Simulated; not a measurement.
Ligand redistribution between two centres

Start structure (BSiH₅Cl₂O, singlet), relaxed at PBE0-D4/def2-TZVP:

```tsv
atom	x (Å)	y (Å)	z (Å)
B1	-1.1732	0.3181	-0.6450
H2	-0.5953	1.3732	-0.6822
Cl3	-1.0554	-0.6200	-2.2085
Cl4	-2.8405	0.4092	0.0469
Si5	1.3142	0.0406	0.6309
O6	-0.2913	-0.5224	0.4021
H7	1.1922	1.2795	1.4175
H8	1.9493	0.2440	-0.6844
H9	1.9606	-1.0514	1.3926
H10	-0.4606	-1.4709	0.3300
```

The step: BHCl₂ ([Cl][BH][Cl]) + SiH₄O ([OH][SiH3]) → BHCl₂O ([OH][B]([Cl])[Cl]) + SiH₄; bonds formed: H2–Si5; dative contacts that become bonds: B1–O6; bonds broken: B1–H2, Si5–O6. Program: an electronic-structure code. Basis: def2-TZVPP and def2-QZVPP. Cores are frozen in the correlated methods. Extrapolation: Hartree–Fock as exp(−7.88 √X), correlation as X^−2.97. Energies below are by CCSD(T) at an estimated basis limit (MP2 extrapolated from triple and quadruple zeta, plus CCSD(T) − MP2 in triple zeta).

Task: What are the electronic barrier and the energy of the step, from the start structure to the end structure? (To be estimated.)

Result: By the calculation: Barrier 0.897 eV; step energy -0.120 eV (downhill); reverse barrier, their difference, 1.018 eV. Barrier and step energy count from the start structure, the reverse barrier from the end structure.

The saddle point: One imaginary mode of 247i cm⁻¹.
```
  pair  start (Å)  saddle (Å)  end (Å)
 B1–O6       1.61        1.47     1.34
H2–Si5       2.67        1.67     1.48
 B1–H2       1.20        1.33     3.02
Si5–O6       1.72        2.01     3.47
```

Zero-point energy (harmonic, PBE0-D4): ZPE is 1.556 eV at the start and 1.537 eV at the saddle, so the barrier goes from 0.897 to 0.879 eV.

T1 diagnostic: at most 0.012.

Ligand swaps between two centres remove the fluorinated layer in thermal atomic layer etching, and scramble precursors in the gas phase.

Labels in which every atom is bracketed show which atoms are joined, not bond orders.

For scale, one of the runs: CCSD(T)/def2-TZVPP, 258 basis functions, launched by `dft run in.yaml --threads 8 --pin off --events-out ev --progress --plain --max-ram 19148MiB`. Time: 23 s of wall clock on 8 CPU threads of an Intel Xeon 6975P-C; the host was shared. Peak host memory: 6.3 GiB.
